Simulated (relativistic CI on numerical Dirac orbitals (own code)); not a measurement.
**Inner-shell lines of Db82+**

Method of calculation: Dirac-Coulomb-Breit CI, KLI orbitals optimised for each configuration, QED by a radiative potential, unscaled Slater integrals (own radial code, finite nucleus).

Configurations in the expansion (outside the closed core 1s2 2p6 3s2 3p6): 2s2.3d5, 2s.3d5.4p. Levels of other configurations are missing.

The table holds the strongest lines. The upper levels have an inner-shell vacancy. Auger decay, open to those above the ionisation limit, is not computed, and radiative decays to configurations outside the model are missing too. Absolute energies can be off by a few tenths of a per cent, so close lines can change order. LS names give the leading component, which can be well under half, for lower levels too. Brackets number the levels in order of energy.

```csv
λ (Å),Upper,Lower,A (s⁻¹),gA (s⁻¹)
0.395211,2s.3d5.4p 4D°_7/2 [39],2s2.3d5 2D_5/2 [1],7.48e+14,5.99e+15
0.39511,2s.3d5.4p 4H°_13/2 [44],2s2.3d5 2H_11/2 [3],7.51e+14,1.05e+16
0.395104,2s.3d5.4p 4G°_11/2 [50],2s2.3d5 2G_9/2 [6],5.60e+14,6.73e+15
0.395092,2s.3d5.4p 4G°_9/2 [45],2s2.3d5 4G_7/2 [4],6.62e+14,6.62e+15
0.395046,2s.3d5.4p 2G°_9/2 [62],2s2.3d5 2F_7/2 [8],6.16e+14,6.16e+15
0.394962,2s.3d5.4p 4H°_13/2 [79],2s2.3d5 4G_11/2 [12],6.81e+14,9.54e+15
0.394957,2s.3d5.4p 2K°_15/2 [86],2s2.3d5 2I_13/2 [15],7.53e+14,1.21e+16
0.394902,2s.3d5.4p 2H°_11/2 [135],2s2.3d5 2G_9/2 [25],7.51e+14,9.01e+15
0.394843,2s.3d5.4p 2F°_7/2 [145],2s2.3d5 2D_5/2 [27],7.52e+14,6.02e+15
0.394753,2s.3d5.4p 2I°_13/2 [179],2s2.3d5 2H_11/2 [29],7.55e+14,1.06e+16
0.394753,2s.3d5.4p 4G°_11/2 [202],2s2.3d5 2G_9/2 [32],5.66e+14,6.79e+15
0.394737,2s.3d5.4p 4G°_9/2 [184],2s2.3d5 2F_7/2 [30],6.77e+14,6.77e+15
0.394687,2s.3d5.4p 2G°_9/2 [229],2s2.3d5 2G_7/2 [34],6.91e+14,6.91e+15
0.394574,2s.3d5.4p 2F°_7/2 [142],2s2.3d5 2G_9/2 [25],7.35e+14,5.88e+15
0.394512,2s.3d5.4p 2H°_11/2 [117],2s2.3d5 2I_13/2 [15],6.39e+14,7.67e+15
0.394499,2s.3d5.4p 2F°_7/2 [340],2s2.3d5 2D_5/2 [37],7.56e+14,6.05e+15
0.394374,2s.3d5.4p 2G°_9/2 [226],2s2.3d5 2H_11/2 [29],5.82e+14,5.82e+15
0.38562,2s.3d5.4p 2I°_13/2 [180],2s2.3d5 2H_11/2 [3],4.18e+14,5.85e+15
0.385474,2s.3d5.4p 2K°_15/2 [293],2s2.3d5 2I_13/2 [15],4.52e+14,7.23e+15
0.385456,2s.3d5.4p 4H°_13/2 [283],2s2.3d5 4G_11/2 [12],4.17e+14,5.84e+15
```

The run behind this took 0.64 s of wall time on one thread (processor not recorded).
